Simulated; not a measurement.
The same molecule with X = Cu, Ag, Au. PBE0-D4/def2-TZVP geometries, multiplicity 1. Each molecule was computed in one conformer, which needn't be the lowest.

Elements past krypton have def2 core potentials. Scalar relativity is left out up to krypton.

```csv
X,molecule,mean X–N bond length / Å,mean X–O bond length / Å,LUMO energy (B3LYP/def2-TZVPP) / eV,HOMO energy (PBE0/def2-TZVPP) / eV,HOMO–LUMO gap (B3LYP/def2-TZVPP) / eV
Ag,`CC#[N+][Ag-][OH]`,2.037,1.976,-0.88,-5.85,4.79
Au,`CC#[N+][Au-][OH]`,1.948,1.939,-0.83,-6.28,5.24
```

Give the row for X = Cu, `CC#[N+][Cu-][OH]`. (Estimate.)

Computed: 
| X | molecule | mean X–N bond length / Å | mean X–O bond length / Å | LUMO energy (B3LYP/def2-TZVPP) / eV | HOMO energy (PBE0/def2-TZVPP) / eV | HOMO–LUMO gap (B3LYP/def2-TZVPP) / eV |
| --- | --- | --- | --- | --- | --- | --- |
| Cu | `CC#[N+][Cu-][OH]` | 1.814 | 1.780 | -0.86 | -5.79 | 4.72 |

From Cu to Au the mean X–N bond length isn't monotonic: highest at Ag, lowest at Cu; the mean X–O bond length isn't monotonic: highest at Ag, lowest at Cu; the LUMO energy (B3LYP/def2-TZVPP) isn't monotonic: highest at Au, lowest at Ag; the HOMO energy (PBE0/def2-TZVPP) falls at each step, by 0.49 eV in all; the HOMO–LUMO gap (B3LYP/def2-TZVPP) rises at each step, by 0.52 eV in all.

B3LYP here is the variant with VWN-RPA as its local correlation; programs differ in this.

Positive LUMOs are unbound, so they and the gaps depend on the basis.

Wall-clock times of runs on species here (9 atoms): PBE0-D4/def2-TZVPP single point (3 runs), 1.4 to 2.4 s each; PBE0-D4/def2-TZVP relaxation (3 runs), 18 to 22 s each; PBE0-D4/def2-TZVP vibrational analysis (3 runs), 59 s to 1.7 min each. They ran on 4 threads of Arm Neoverse V2 or Intel Xeon 6975P-C (where recorded). Some hosts were shared with other jobs. The program was a development build.
